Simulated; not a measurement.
Reactions of `BOC(C)[SiH3]`.

Gas-phase electronic energies from the program, PBE0-D4/def2-TZVP geometries. CCSD(T)/CBS is the MP2 limit (def2-TZVPP, def2-QZVPP) plus CCSD(T) − MP2 in def2-TZVPP, frozen cores. This one scheme is used for every species. Functionals use def2-TZVPP. Elements past krypton have def2 core potentials. For Sn outer-core shells are correlated without core-valence functions, which leaves a few kJ/mol of doubt a bond. One conformer a species, not always the lowest.

```
                                                      reaction  PBE-D4 (kcal/mol)
             `BOC(C)[SiH3]` + SiH₄ → `BOC([SiH3])[SiH3]` + CH₄               -7.3
 `BOC(C)[SiH3]` + `CO[SiH](N)F` → `CN[SiH](F)OC` + `BOC[SiH3]`               11.0
                                 `BOC(C)[SiH3]` → `B[SiH2]COC`               51.1
                            `BOC(C)[SiH3]` → `BOCC` + `[SiH2]`               52.4
                       `BOC(C)[SiH3]` + H–F → `BOC(C)F` + SiH₄                4.3
                                 `BOC(C)[SiH3]` → `BOC[SiH2]C`               -8.5
`BOC(C)[SiH3]` + `C[O][Sn][OH]` → `C[O][Sn][O]C` + `BOC[SiH3]`               16.6
                               `BOC(C)[SiH3]` → `BC([SiH3])OC`               39.4
                               `BOC(C)[SiH3]` → `BC(O)[SiH2]C`               20.1
                               `BOC(C)[SiH3]` → `BCC(O)[SiH3]`               35.9
```

Give the CCSD(T)/CBS values in the same order. (Estimate.)

Computed: -6.6, 12.2, 53.3, 51.2, 6.0, -8.2, 17.9, 44.4, 23.2, 36.2 kcal/mol.

Largest T1 diagnostic: 0.017, for `C[O][Sn][OH]`.

Wall-clock times of runs on species here (2 to 14 atoms): PBE-D4/def2-TZVPP single point (18 runs), 0.2 to 3.7 s each on 2 to 4 threads, plus one NVIDIA H100 GPU for one of the runs; CCSD(T)/def2-TZVPP single point (18 runs), 0.25 s to 17 min each on 2 to 4 threads, plus one NVIDIA H100 GPU for 2 of the runs. They ran on various AMD EPYC and Arm Neoverse processors (where recorded). Some hosts and some GPUs were shared, so the times are rough. The program was a development build.
